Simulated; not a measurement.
Reactions of `C[NH][SnH]([F])[O]C`.

Isolated molecules relaxed with PBE0-D4/def2-TZVP; ΔE leaves out vibrations. CCSD(T)/CBS is the MP2 limit (def2-TZVPP, def2-QZVPP) plus CCSD(T) − MP2 in def2-TZVPP, frozen cores. This one scheme is used for every species. DFT in def2-TZVPP. def2 core potentials past Kr. For Br, Sn outer-core shells are correlated without core-valence functions, which leaves a few kJ/mol of doubt a bond. Scalar relativity is left out up to krypton. Each species was taken in one conformer, which may not be the lowest.

```
                                                                    reaction  B2PLYP (kcal/mol)  MP2/CBS(def2) (kcal/mol)
                            `C[NH][SnH]([F])[O]C` → `C[NH][SnH2][F]` + `C=O`               27.9                      34.4
`C[NH][SnH]([F])[O]C` + `N[SiH](F)Cl` → `C[O][SnH]([F])[Cl]` + `CN[SiH](N)F`              -14.6                     -13.2
     `C[NH][SnH]([F])[O]C` + `CB(Cl)Br` → `C[NH][SnH]([F])[Cl]` + `COB(C)Br`              -31.6                     -30.4
   `C[NH][SnH]([F])[O]C` + `F[SiH](F)S` → `C[NH][SnH2][O]C` + `F[Si](F)(F)S`              -18.9                     -19.0
                `C[NH][SnH]([F])[O]C` + `FBS` → `C[NH][SnH2][F]` + `COB(F)S`              -26.2                     -23.8
                       `C[NH][SnH]([F])[O]C` + H₂ → `C[NH][SnH2][F]` + CH₃OH                0.1                       3.8
```

**Question.** Give the CCSD(T)/CBS values in the same order. (Estimate.)

**Answer.** The program gave: 32.1, -13.7, -30.8, -19.1, -24.3, 2.2 kcal/mol.

Largest T1 diagnostic: 0.015, for `C=O`.

Wall times of runs on species here (2 to 14 atoms): PBE0-D4/def2-TZVPP single point (16 runs), 0.05 to 5.5 s each on 2 to 4 threads, plus one NVIDIA H100 GPU for 2 of the runs; PBE0-D4/def2-TZVP vibrational analysis (13 runs), 0.15 s to 5.1 min each on 2 to 4 threads. They ran on various AMD EPYC and Intel Xeon processors (where recorded). Some hosts and some GPUs were shared, so the times are rough. The program was a development build.
